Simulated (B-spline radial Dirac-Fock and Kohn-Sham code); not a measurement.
Binding energies of Ra⁶⁷⁺

System: the Ra⁶⁷⁺ ion in the configuration [Ar] 3d3; nuclear rms radius 5.7211 fm (A = 226).

Level of theory: multi-electron Dirac-Fock with separately optimised hole states, Breit and Lamb-shift corrections added in first order; a radial atomic solver. Electron correlation is not included. Energies are counted from the vacuum level.

All terms are in eV, carry their sign (relaxation lowers the binding energy) and add up to the binding energy; ⟨r⟩ is the mean radius of the orbital in the initial state.

```
  subshell  −ε (Koopmans)  relaxation    Breit      QED  binding energy  ⟨r⟩ (bohr)
    K (1s)       109855.1      -44.48  -412.68  -219.11        109178.8       0.015
   L1 (2s)        24443.5      -12.14   -50.72   -35.86         24344.8       0.060
L2 (2p1/2)        23734.1      -15.81   -81.50    -2.32         23634.5       0.049
L3 (2p3/2)        20614.1      -12.37   -44.36    -4.68         20552.7       0.058
   M1 (3s)         9372.2       -1.68   -11.92    -9.41          9349.2       0.150
M2 (3p1/2)         9075.5       -2.14   -19.34    -1.01          9053.0       0.140
M3 (3p3/2)         8274.5       -1.60   -10.39    -1.52          8261.0       0.155
 M4,5 (3d)         7806.9       -2.21    -6.33     0.19          7798.6       0.137
```

For the deepest level, K (1s), the Breit terms make up -0.378 % of the binding energy, QED -0.201 % and orbital relaxation -0.041 %.

Going to the tabulated ground configuration of the next ion removes an electron from M4,5 (3d), computed at 7798.6 eV. NIST lists 7890 ± 40 eV as the ionisation energy of this species (theoretical), +91.42 eV from the computed value. Where a p, d or f shell is open in either ion the computed value averages over both j values and all terms, while the table refers to the lowest levels; that difference holds spin-orbit splitting (largest in heavy or highly charged ions), term energies where several electrons share open shells, and correlation, and it can reach 10 % or more.
